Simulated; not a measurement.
Ideal-gas functions of CH4F2Sn, SMILES `F[CH2][SnH2][F]` at 600 K and 1 bar, from a frequency run at PBE0-D4/def2-TZVP.

Molar mass 172.75 g/mol, point group Cs (symmetry number 1), electronic degeneracy 1, moments of inertia 54.142, 232.113, 274.824 u Å². Harmonic wavenumbers (cm⁻¹, unscaled): 27, 101, 235, 366, 499, 546, 602, 642, 695, 769, 1059, 1241, 1279, 1470, 1961, 1970, 3068, 3134.

Use S(trans) = R[1.5 ln M + 2.5 ln T − 1.1517]; rotational temperatures θ = 24.2544 K / I; S(rot) = R[ln(√π/σ · √(T³/θAθBθC)) + 1.5]; for each mode x = 1.438777 ν̃/T, S = R[x/(eˣ − 1) − ln(1 − e⁻ˣ)] and H = RT x/(eˣ − 1); 1 cm⁻¹ = 0.0119627 kJ/mol; R = 8.31446 J/(mol·K).

By hand: the entropy, in J/(mol·K).

Translation 187.6. Rotation: θ = 0.448, 0.1045, 0.0883 K, giving 119.8. Vibration, mode by mode: 31.08, 20.12, 13.19, 9.66, 7.30, 6.64, 5.95, 5.50, 4.97, 4.31, 2.49, 1.77, 1.64, 1.14, 0.43, 0.43, 0.04, 0.04, in all 116.7. Electronic 0.0. Sum 424.1 J/(mol·K).

By hand: H − E and G − E in kJ/mol, counted from the electronic energy.

Zero-point energy ½ × 19664 × 0.0119627 = 117.6; thermal vibration 32.7; translation, rotation and pV give 4 RT = 20.0. H − E = 170.3 kJ/mol, and G − E = 170.3 − 600 × 424.1/1000 = -84.2 kJ/mol.

Vibration gives 28 % of the entropy, 51.2 J/(mol·K) of it from the modes under 150 cm⁻¹: soft modes count most, and the harmonic formula is weakest for them. The sum counts one conformer and one mirror image; others add a mixing term.

Wall-clock times of runs on this molecule (8 atoms): PBE0-D4/def2-TZVP relaxation, 44 s; PBE0-D4/def2-TZVP vibrational analysis, 53 s. They ran on 2 threads of AMD EPYC 9B45. The hosts were shared, so the times are rough. The program was a development build.
